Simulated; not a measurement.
`CCCBr` and `CCC[SiH2]S` differ in one atom or group.

PBE0-D4/def2-TZVP geometries, multiplicity 1. Each molecule was computed in one conformer, which needn't be the lowest.

Scalar relativity is left out up to krypton.

| property | `CCCBr` |
| --- | --- |
| LUMO energy (PBE/def2-TZVPP) / eV | -0.83 |
| size of the dipole moment (ωB97M-V/def2-TZVPP) / D | 2.14 |
| LUMO energy (ωB97M-V/def2-TZVPP) / eV | 2.18 |
| LUMO energy (B3LYP/def2-TZVPP) / eV | -0.08 |
| HOMO energy (PBE0/def2-TZVPP) / eV | -7.79 |
| HOMO–LUMO gap (B3LYP/def2-TZVPP) / eV | 7.45 |

(1) What does the change do to each property? (Estimate.)

Results:

(1) The calculation gave: 
| property | `CCC[SiH2]S` | shift |
| --- | --- | --- |
| LUMO energy (PBE/def2-TZVPP) / eV | -0.49 | 0.34 |
| size of the dipole moment (ωB97M-V/def2-TZVPP) / D | 1.74 | -0.40 |
| LUMO energy (ωB97M-V/def2-TZVPP) / eV | 2.06 | -0.12 |
| LUMO energy (B3LYP/def2-TZVPP) / eV | 0.11 | 0.19 |
| HOMO energy (PBE0/def2-TZVPP) / eV | -7.28 | 0.51 |
| HOMO–LUMO gap (B3LYP/def2-TZVPP) / eV | 7.14 | -0.31 |

With PBE0 the HOMO rises by 0.51 eV and the LUMO rises by 0.18 eV, so the gap narrows by about 0.33 eV. PBE moves the HOMO by 0.43 eV and ωB97M-V by 0.59 eV. Dipoles are sizes alone; their direction can turn.

B3LYP here is the variant with VWN-RPA as its local correlation; programs differ in this.

Spin–orbit coupling is left out; it splits and shifts lone-pair levels of the heavy atoms by tenths of an eV.

Positive LUMOs are unbound, so they and the gaps depend on the basis.

Wall-clock times of runs on species here (11 to 15 atoms): PBE0-D4/def2-TZVPP single point (2 runs), 2 to 3.2 s each on 2 to 4 threads, plus one NVIDIA H100 GPU for one of the runs; PBE0-D4/def2-TZVP relaxation (2 runs), 12 to 19 s each on 2 to 4 threads, plus one NVIDIA H100 GPU for one of the runs. They ran on AMD EPYC 7R13 or Arm Neoverse V2. The hosts and some GPUs were shared with other jobs. The program was a development build.
